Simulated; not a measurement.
Problem. Ionisation of the lawrencium ion Lr45+, [Kr] 4d10 4f12, to [Kr] 4d10 4f11 as the strength of local exchange is varied. All-electron calculation, Dirac Kohn-Sham, Slater X-alpha exchange (alpha = 2/3 is LDA exchange), no correlation, spin-unpolarised, spherical densities, point nucleus; open shells fill j = l - 1/2 first. Program: a radial shooting solver on a logarithmic mesh with Libxc functionals.

alpha  E(Lr45+) (hartree)  exchange (hartree)  IE (eV)  -e of the level emptied (eV)  <r> of it (bohr)
0.644         -36568.0596           -477.8211   2319.8                2279.5 (4f7/2)            0.2743
0.69          -36602.2034           -512.3622   2327.8                2287.5 (4f7/2)            0.2738
0.818         -36697.3564           -608.7654   2350.2                2309.7 (4f7/2)            0.2726
0.893         -36753.2088           -665.4492   2363.3                2322.8 (4f7/2)            0.2718
0.933         -36783.0265           -695.7403   2370.3                2329.8 (4f7/2)            0.2715
?             -36585.1281           -495.0848   2323.8                2283.5 (4f7/2)            0.2740

Which alpha was used in the last row?

Solution. alpha = 0.667. NIST Atomic Spectra Database: 2190 +/- 110 eV (theoretical). The central value is not met in this range of alpha. Spin polarisation and multiplet splitting are left out, so open shells lie too high by an amount that depends on their filling.

Beside tabulated values, note that spin-unpolarised runs miss the spin-polarisation part of the exchange energy of open shells.

Time and hardware: 12 timed runs behind this needed 0.16 to 0.17 s of wall time each (median 0.16 s), on one thread (processor not recorded).
